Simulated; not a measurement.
Relaxation path of C2H8Al2 (intended: SMILES [CH3][AlH][CH2][AlH2]) (all coordinates scaled by 1.40). Level of theory: PBE0/def2-TZVP, restricted.

```xyz
12

C     -2.3320     1.6864     0.4271
Al    -1.4435    -0.9283     0.0532
C      1.2083    -1.5788     0.6053
Al     2.8809    -0.0230    -0.9906
H     -3.8345     1.7828     0.0465
H     -1.5054     2.6447    -0.4733
H     -2.1459     2.0859     1.9162
H     -2.8487    -2.4946    -0.6996
H      1.4497    -3.0828     0.3026
H      1.5093    -1.2944     2.1021
H      4.2756    -1.0040    -2.4358
H      2.7861     2.2062    -0.8536
```
Charge 0, spin multiplicity 1.

Energy above the end point at the optimiser's evaluations (trial steps that it rejected included):

(evaluation, kcal/mol): (1, 418.05); (6, 62.11); (11, 0.69); (16, 0.14); (21, 0.09); (26, 0.08); (31, 0.05); (36, 0.03); (41, 0.01); (46, 0.01); (51, 0.00); (56, 0.00)

Distances along the way (Å):

```
evaluation  C3–Al4  Al2–C3  C1–Al2
----------  ------  ------  ------
1             2.79    2.79    2.79
12            1.93    1.95    1.96
23            1.93    1.94    1.95
34            1.93    1.94    1.95
45            1.93    1.94    1.95
56            1.93    1.94    1.95
```

Outcome: the intended bonds are there; minimum (C1).
